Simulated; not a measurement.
`B[SiH2]B(C)[SiH3]` + `C[SiH](F)Cl` → `B[SiH2][SiH](C)F` + `CB([SiH3])Cl`  (redistribution)

Isolated molecules relaxed with PBE0-D4/def2-TZVP; ΔE leaves out vibrations. CBS: MP2 limit from def2 TZ/QZ plus the TZ coupled-cluster correction, frozen cores. One conformer a species, not always the lowest.

```
            species  CCSD(T)/def2-TZVPP energy (Eh)
`B[SiH2]B(C)[SiH3]`                      -671.65029
      `C[SiH](F)Cl`                      -889.09776
 `B[SiH2][SiH](C)F`                      -745.51189
     `CB([SiH3])Cl`                      -815.23549
```

Q: Work out ΔE.

A: ΔE = (-745.51189) + (-815.23549) − (-671.65029) − (-889.09776) = 0.00067 Eh = +1.8 kJ/mol. CCSD(T)/CBS gives +3.9 kJ/mol.

Largest T1 diagnostic among the species: 0.015.

Wall-clock times of runs on species here: PBE0-D4/def2-TZVP vibrational analysis (3 runs), 1.7 to 7.9 min each. They ran on 2 to 4 threads of AMD EPYC 7B13 (where recorded). Some shared hosts; development build.
